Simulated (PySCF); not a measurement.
## TDDFT excited states: CH5AlF3N

Species: Al(NH2Me)F3, CH5AlF3N.
Z-matrix (Å and degrees, PBE0-D3(BJ)/def2-SVP geometry), rows numbered from 1:
```
Al
N   1  1.9964
C   2  1.4735  1  110.79
H   2  1.0223  1  109.23  3  -122.20
H   2  1.0223  1  109.20  3   122.34
H   3  1.0994  2  112.30  1   179.00
H   3  1.0978  2  108.19  1   -59.75
H   3  1.0973  2  108.22  1    57.13
F   1  1.6702  2   99.95  3    64.56
F   1  1.6715  2   99.52  3   -54.08
F   1  1.6668  2  102.43  3  -174.75
```

Computed with TDDFT B3LYP/def2-SVPD, vertical, gas phase, core orbitals frozen in the response (PySCF).

Task: What does the calculation give for the low-lying excited states?

Result: 

| state | E (eV) | ν̃ (cm⁻¹) | f | \|μ\| (D) | main configurations (H = HOMO, L = LUMO) |
| --- | --- | --- | --- | --- | --- |
| S1 | 8.21 | 66260 | 0.033 | 1.03 | H→L (97%) |
| S2 | 8.42 | 67940 | 0.0001 | 0.05 | H-1→L (97%) |
| S3 | 8.80 | 71020 | 0.0048 | 0.38 | H-2→L (59%), H-3→L (38%) |
| S4 | 8.81 | 71040 | 0.0071 | 0.46 | H-3→L (59%), H-2→L (39%) |
| S5 | 9.08 | 73250 | 0.032 | 0.96 | H-4→L (97%) |
| S6 | 9.12 | 73530 | 0.028 | 0.90 | H-5→L (97%) |
| S7 | 9.42 | 76000 | 0.106 | 1.72 | H-6→L (85%), H→L+1 (10%) |
| S8 | 9.65 | 77810 | 0.057 | 1.24 | H→L+1 (86%) |
| S9 | 9.68 | 78050 | 0.0008 | 0.14 | H-1→L+1 (52%), H-1→L+2 (41%) |
| S10 | 9.77 | 78810 | 0.0075 | 0.45 | H→L+3 (91%) |
| S11 | 9.82 | 79210 | 0.0038 | 0.32 | H-7→L (57%), H→L+2 (19%), H-9→L (13%) |
| S12 | 9.83 | 79300 | 0.0040 | 0.33 | H→L+2 (72%), H-7→L (15%) |
| S13 | 9.94 | 80160 | 0.0010 | 0.16 | H-1→L+2 (46%), H-1→L+1 (39%) |
| S14 | 9.97 | 80430 | 0.0058 | 0.39 | H-8→L (87%) |

Triplets (Tamm–Dancoff): T1 7.96 eV, H→L (94%); T2 8.35 eV, H-1→L (94%); T3 8.72 eV, H-3→L (67%), H-2→L (27%); T4 8.72 eV, H-2→L (68%), H-3→L (27%).

The lowest singlet comes at 151 nm (793 kJ/mol) in the vacuum ultraviolet; it is of moderate strength; its leading configuration is HOMO→LUMO (97%). The most intense listed level is S7 at 9.42 eV (132 nm, f = 0.106), 1.21 eV above S1. S3/S4 lie within about 0.01 eV of each other. Löwdin shares by element: HOMO nitrogen 31%, fluorine 29% or more, carbon 10% (atoms not listed hold the other 29%); LUMO aluminium 32%, hydrogen 29% or more, carbon 12% (atoms not listed hold the other 27%). Weighted by f, the mean energy of these states is 9.27 eV. The oscillator strengths of these states sum to 0.290; summed over the whole spectrum of an exact calculation they would give the number of electrons, 58 (Thomas–Reiche–Kuhn). The listed states span 1.76 eV, and the widest gap between neighbours is 0.38 eV (S2 to S3). No computed singlet lies in the visible range (380 to 750 nm); the lowest, at 151 nm, stands 4.95 eV above its violet end (3.26 eV). Orbitals of the list HOMO-3 to LUMO+2 that lie within 0.01 eV of each other are written together with a slash and their weights summed (≥ marks a lower bound); for degenerate orbitals outside that list single weights are arbitrary. Singlets were solved by full linear response, triplets in the Tamm–Dancoff approximation. The highest level found (10.07 eV, f 0.0024 so far) is left out, since the window may have cut off a degenerate partner.

The TDDFT B3LYP/def2-SVPD run behind this (11 atoms in its input) took 19 s on one thread of Intel Xeon 6975P-C, with a peak memory of 0.79 GiB. The host was shared with other jobs, which can slow a run.
